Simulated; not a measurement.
Values are calculated unless marked as measured or tabulated.
Species: Hs9+. Configuration: [Rn] 5f12 7d1 (not the ground configuration).

Code: a radial shooting solver on a logarithmic mesh with Libxc functionals. Model: non-relativistic Kohn-Sham, r2SCAN, spin-polarised, spherical densities, point nucleus; open shells are filled with parallel spins first (spin-orbit coupling, left out, can overturn this in heavy ions); meta-GGA in the generalised Kohn-Sham scheme; relativity is left out, which matters for an element this heavy.

Energy parts (hartree):
total: -37534.4143
kinetic: 37528.3593
electron-nucleus: -88473.0133
Hartree: 13971.0502
exchange-correlation: -560.8105

Orbitals (lengths in bohr, moments of r in powers of bohr; <r^-3> diverges for s and p1/2):
| orbital | occ. | eigenvalue (hartree) | <r^-3> |
|---|---|---|---|
| 1s up | 1 | -5160.407 | - |
| 1s down | 1 | -5160.407 | - |
| 2s up | 1 | -930.7657 | - |
| 2s down | 1 | -930.7626 | - |
| 2p up | 3 | -905.1859 | 46400 |
| 2p down | 3 | -905.1838 | 46400 |
| 3s up | 1 | -252.1060 | - |
| 3s down | 1 | -252.0676 | - |
| 3p up | 3 | -239.1760 | 10890 |
| 3p down | 3 | -239.1413 | 10890 |
| 3d up | 5 | -215.0304 | 2012 |
| 3d down | 5 | -215.0054 | 2012 |
| 4s up | 1 | -73.69037 | - |
| 4s down | 1 | -73.68437 | - |
| 4p up | 3 | -67.36231 | 3052 |
| 4p down | 3 | -67.35447 | 3052 |
| 4d up | 5 | -55.49640 | 528.8 |
| 4d down | 5 | -55.48357 | 528.7 |
| 4f up | 7 | -38.86651 | 147.8 |
| 4f down | 7 | -38.84071 | 147.7 |
| 5s up | 1 | -21.53651 | - |
| 5s down | 1 | -21.44819 | - |
| 5p up | 3 | -18.79758 | 832.0 |
| 5p down | 3 | -18.70823 | 832.8 |
| 5d up | 5 | -13.84433 | 128.8 |
| 5d down | 5 | -13.75380 | 128.9 |
| 5f up | 7 | -7.58668 | 26.98 |
| 5f down | 5 | -7.49925 | 26.94 |
| 6s up | 1 | -7.18654 | - |
| 6s down | 1 | -7.15134 | - |
| 6p up | 3 | -6.21754 | 189.5 |
| 6p down | 3 | -6.18801 | 186.5 |
| 7d up | 1 | -2.45825 | 7.898 |

The highest occupied level is 7d up at -66.893 eV. Virial ratio -V/T = 2.00016. The spin density at the nucleus is 1.260 e/bohr^3 (1s -0.003, 2s -0.362, 3s -1.162, 4s -0.008, 5s -0.994, 6s 3.790). Summed over all electrons, <r^2> = 39.96 bohr^2, which gives a Langevin (diamagnetic) susceptibility term of -31.7 x 10^-6 cm^3/mol. The density falls to 0.001 e/bohr^3 at r = 3.81 bohr. Spin moment in Bohr magnetons: 3. The electron density at the nucleus is 9.141e+05 e/bohr^3.

The run behind this took 0.22 s (wall time) on one thread (processor not recorded).
